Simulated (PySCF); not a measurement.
Removing the step error of a finite difference

System: C₂H₆SSe (SMILES CC[Se]S), singlet, at a GFN2-xTB geometry. Level: PBE0/6-31G, polarisability (PySCF). Sums are taken with unrounded values, so a last digit can differ.

Second differences of the energy in a field along z gave a polarisability along z of 54.324 bohr³ at step 0.02 and 55.012 bohr³ at step 0.05 (atomic units).

Question: Extrapolate to zero step.

Answer: The leading error of a symmetric difference goes as h², so A(h) = A0 + c h². Then c = (55.012 - (54.324))/(0.05² - 0.02²) = 328 (atomic units) and A0 = 54.324 - c × 0.02² = 54.193 bohr³. The analytic value from the same program and level is 54.204 bohr³: the smaller step missed it by 0.119, the extrapolation by -0.012.
